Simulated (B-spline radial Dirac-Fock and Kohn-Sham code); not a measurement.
Level of theory: a relativistic independent-particle model: LDA orbitals of the hole state, radiative multipoles to third order, Auger rates from the Coulomb interaction with a continuum orbital, Dirac-Fock energies; a B-spline atomic structure program. Free neutral atoms.

Task: Order these holes by natural width, smallest first.
A. Bk K (1s)
B. Ho M4 (3d3/2)
C. Th L3 (2p3/2)
D. Ac M4 (3d3/2)
E. La M4 (3d3/2)

Result: E (0.753 eV), B (1.95 eV), D (3.40 eV), C (7.70 eV), A (114 eV).

Values without a named source are computed, but for edge energies of neutral atoms, which are taken from tables.
